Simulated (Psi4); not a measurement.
C$_{4}$H$_{6}$ (SMILES C1[C@H]2C[C@@H]12), singlet, geometry from GFN2-xTB.

Psi4 was given this input:
```
memory 2 GB

molecule {
0 1
  C    -0.00784167    1.11611200    0.31081817
  C     0.00437126   -1.10877415    0.33611934
  C     0.74234133    0.00016550   -0.34377631
  C    -0.73861092   -0.00805308   -0.35162749
  H    -0.01393707    1.17992953    1.39377732
  H    -0.01059335    2.08133280   -0.18052822
  H    -0.00115845   -1.14801157    1.42025042
  H     0.01227604   -2.08489068   -0.13315037
  H     1.50009494   -0.00423893   -1.09685445
  H    -1.48824206   -0.02082279   -1.11269693
}

set basis 6-31g*

energy('pbe0')
print_variables()
```

Problem. Predict the nuclear repulsion energy from Psi4 with PBE0/6-31G*.

Solution. 116.8912 Eh

Problem. Estimate the dipole moment that PBE0/6-31G* returns for this input.

Solution. 0.69 D

Problem. What total energy does PBE0/6-31G* give?

Solution. -155.7600 Eh

Problem. Give the number of basis functions at the level PBE0/6-31G*.

Solution. 72
